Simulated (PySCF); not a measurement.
## Rn: excitation energy

Rn [Rn] (1S) → Rn [Xe] 4f14 5d10 6s2 6p5 6d1 (high-spin determinant), as a difference of total energies. Calculation: PySCF 2.14, in aug-cc-pVQZ-PP with ECP60MDF; a scalar-relativistic core potential. Correlated levels: valence: 5s2 5p6 5d10 frozen. The calculations carry no spin-orbit coupling.

```
           method  excitation energy (eV)
              UHF                   9.316
    MP2 (valence)                   9.851
SCS-MP2 (valence)                   9.898
   CCSD (valence)                   9.782
CCSD(T) (valence)                   9.798
```

Question: How much does correlation contribute at CCSD(T) (valence)?

Answer: 9.798 − (9.316) = 0.482 eV, measured against UHF.

The promoted electron is Rydberg-like, and one or two diffuse shells describe it only roughly, which tends to raise the upper state.

One determinant can mix LS terms or lose the atom's symmetry, so its energy needn't be that of a pure term.
